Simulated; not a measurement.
The numbers below are computed, except where a source is named.
Effect of the nuclear size on neutral livermorium, [Rn] 5f14 6d10 7s2 7p4. Code: a radial shooting solver on a logarithmic mesh with Libxc functionals. Model: Dirac Kohn-Sham, PBE, spin-unpolarised, spherical densities, finite nucleus; open shells fill j = l - 1/2 first; Fermi nuclear charge, rms radius 6.12 fm. The rms radius is varied about that value; shifts are against it.

| rms radius (fm) | total energy shift (eV) | density at nucleus (e/bohr^3) | 1s1/2 shift (meV) | 2s1/2 shift (meV) | 6s1/2 shift (meV) | 6p1/2 shift (meV) | 7s1/2 shift (meV) | 7p1/2 shift (meV) | 7p3/2 shift (meV) |
|---|---|---|---|---|---|---|---|---|---|
| 4.9287 | -1510 | 6.307e+07 | -523000 | -117000 | -649 | -109 | -97.5 | -7.80 | 5.27 |
| 5.9267 | -247 | 5.223e+07 | -85700 | -19200 | -106 | -17.9 | -15.9 | -1.29 | 0.866 |
| 6.1226 | 0 | 5.052e+07 | 0.000 | 0.000 | 0.000 | 0.000 | 0.000 | 0.000 | 0.000 |
| 6.6614 | 678 | 4.634e+07 | 236000 | 52700 | 291 | 49.4 | 43.7 | 3.55 | -2.39 |
| 7.6165 | 1880 | 4.039e+07 | 653000 | 146000 | 804 | 137 | 121 | 9.88 | -6.63 |

Slopes of the eigenvalues against <r^2> in GHz/fm^2, as finite differences over the two radii next to the reference (eigenvalue slopes, not the field-shift constants of lines): 1s1/2 8400000, 2s1/2 1880000, 6s1/2 10400, 6p1/2 1760, 7s1/2 1560, 7p1/2 126, 7p3/2 -85.1.

Time and hardware: 5 timed runs behind this needed 0.25 to 0.26 s of wall time each (median 0.25 s), on one thread (processor not recorded).
